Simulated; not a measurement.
The input:
Input:
```yaml
crystal:
  periodic: [false, false, false]
  atoms:
    - {symbol: C, position_ang: [-0.11313790, -1.67318767, 0.00936735]}
    - {symbol: C, position_ang: [0.54855143, -0.55698381, -0.00507353]}
    - {symbol: C, position_ang: [-0.07279738, 0.71679934, -0.00231842]}
    - {symbol: H, position_ang: [0.06167781, -2.72178733, 0.01180423]}
    - {symbol: H, position_ang: [1.64421931, -0.48441128, -0.02072222]}
    - {symbol: N, position_ang: [-0.55451343, 1.75520450, -0.00041920]}
basis:
  gaussian:
    orbitals: def2-QZVPP.json
hamiltonian:
  xc: hf
magnetization: {spin_polarized: true, initial_magnetization: 1}
```
The basis file holds def2-QZVPP in the JSON format of the Basis Set Exchange.

Q: Predict the <S^2> from HF/def2-QZVPP.

A: 1.090

Q: Give the number of basis functions at the level HF/def2-QZVPP.

A: 288

Q: What total energy does HF/def2-QZVPP give?

A: -169.193488 Ha
